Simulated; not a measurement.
Born–Oppenheimer molecular dynamics of AlH$_{6}$NO$_{3}$ (11 atoms, charge 0, multiplicity 1). It starts at the highest image of a converged band, a first-order saddle point between two minima.

All numbers below come from an electronic-structure code, RKS B3LYP-D4/def2-SVP.

- ensemble: NVE (velocity Verlet)
- time step: 0.5 fs
- steps asked: 200
- starting velocities drawn for: 300 K
- seed: 5301

First frame:

```xyz
11
Properties=species:S:1:pos:R:3
Al -0.083 -0.412 0.328
O 1.044 -0.078 -1.196
O 0.782 -0.919 1.716
O -1.424 -1.335 -0.216
H 0.517 0.909 -1.013
N -0.373 1.441 0.009
H 0.803 -0.483 -2.041
H 1.727 -0.831 1.861
H -1.676 -2.171 0.184
H -1.310 1.727 -0.274
H -0.009 2.152 0.642
```

Question: What does the run give?

Answer: The run went to its last step.

```yaml
steps_done: 200
time_covered: 100 fs
mean_temperature_over_the_second_half: 562 K
spread_of_the_potential_energy_over_the_second_half: 6.9 meV per atom
mean_potential_energy_of_the_second_half_above_the_start: -27.6 meV per atom
```

The conserved energy stayed within 0.32 meV per atom of its start (net change 0.11 meV per atom), so the integration is sound. The kinetic energy rose, since the run started high on the potential surface and went downhill. A run of 0.1 ps of so small a system gives no equilibrium averages. The orbitals stay closed-shell, which can raise the energy where a bond breaks towards radicals; this wasn't checked here.

Question: What happens to the structure?

Answer: Between its relaxed ends the band would form O2–H5 and break H5–N6. These pairs go: O2–H5 1.13 → 3.33 Å, H5–N6 1.46 → 1.00 Å. In the last frame they stand as before the step (other bonds may differ from the relaxed reactants and products). It ends as one piece, AlH6NO3. Pairs count as bonded within 1.25 times the sum of covalent radii (0.12 Å more for H–H). The details hang on the random start.

Question: How do temperature and energy run in time?

Answer: 
| time (fs) | T (K) | potential energy less start (eV) | conserved less start (meV/atom) |
| --- | --- | --- | --- |
| 0.0 | 300 | 0.000 | 0.00 |
| 8.0 | 164 | 0.160 | 0.09 |
| 16.0 | 207 | 0.110 | 0.18 |
| 24.0 | 565 | -0.308 | 0.02 |
| 32.0 | 648 | -0.402 | 0.24 |
| 40.0 | 564 | -0.305 | 0.14 |
| 48.0 | 601 | -0.349 | 0.01 |
| 56.0 | 535 | -0.272 | 0.13 |
| 64.0 | 482 | -0.211 | 0.04 |
| 72.0 | 621 | -0.375 | -0.08 |
| 80.0 | 563 | -0.304 | 0.13 |
| 88.0 | 638 | -0.392 | 0.07 |
| 96.0 | 528 | -0.264 | 0.10 |

Run time: 7.2 min on 2 threads of Arm Neoverse V2, on a shared host, peak memory 0.21 GiB.
